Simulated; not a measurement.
HCN ··· SiNH5

The pair of HCN (SMILES C#N, atoms 1–3) and SiNH5 (SMILES [SiH3]N, atoms 4–10), both closed shells, in one local arrangement (a lower one may exist), relaxed at PBE0-D4/def2-TZVP:

```xyz
10
angstrom
C 0.1938 0.0389 -2.5444
N 0.1901 -1.0194 -2.1067
H 0.1966 1.0286 -2.9485
Si 0.1033 0.6118 1.1360
N -0.2244 -1.0707 1.1066
H -0.0848 1.0885 2.5312
H 1.5050 0.8484 0.6998
H -0.7579 1.4685 0.2585
H -0.1176 -1.5663 0.2335
H -1.0043 -1.4285 1.6338
```

Basis: def2-TZVPPD, with def2-QZVPPD for the basis limit; cores frozen in the correlated methods. B3LYP uses VWN-RPA correlation. Extrapolation: Hartree–Fock as exp(−7.88 √X), correlation as X^−2.97. Interaction energies count from these two fragments, frozen as in the pair, with the counterpoise correction; negative means bound.

Question: What is the interaction energy by CCSD(T) at an estimated basis limit (MP2 extrapolated from triple and quadruple zeta, plus CCSD(T) − MP2 in triple zeta)? (To be estimated.)

Answer: By the calculation: -3.12 kcal/mol. Hartree–Fock alone gives -0.82 kcal/mol at the basis limit. It counts from the two fragments frozen as in the pair.

The same quantity by other methods in triple zeta, and each one's difference from that estimate:
| method | E_int (kcal/mol) | difference |
| --- | --- | --- |
| PBE-D4 | -3.40 | -0.28 |
| revPBE-D4 | -2.95 | 0.17 |
| BLYP-D4 | -3.04 | 0.08 |
| r2SCAN-D4 | -3.22 | -0.11 |
| B97M-V | -3.35 | -0.23 |
| PBE0-D4 | -3.25 | -0.13 |
| B3LYP-D4 | -3.17 | -0.06 |
| HSE06-D4 | -3.24 | -0.12 |
| wB97X-V | -3.12 | 0.00 |
| wB97M-V | -3.14 | -0.03 |
| B2PLYP | -2.07 | 1.05 |
| HF | -0.81 | 2.31 |
| MP2 | -3.04 | 0.08 |
| CCSD | -2.46 | 0.66 |
| CCSD(T) | -2.80 | 0.32 |
Differences are method less estimate.

Question: Which atoms make the shortest contact between the fragments?

Answer: N2 and H9, 2.42 Å apart.

Basis-set superposition shift (counterpoise-corrected less uncorrected): CCSD(T) 0.42; MP2 0.44; HF 0.05; PBE0-D4 0.06; wB97M-V 0.08 kcal/mol.

No T1 diagnostic of these runs exceeds 0.015.

For scale, one of the runs: CCSD(T)/def2-TZVPPD, 261 basis functions, launched by `dft run in.yaml --threads 4 --pin off --events-out ev --progress --plain --max-ram 9574MiB`. Hardware: 4 CPU threads of an Arm Neoverse V1, shared host. Wall time 93 s; peak host memory 6.1 GiB.
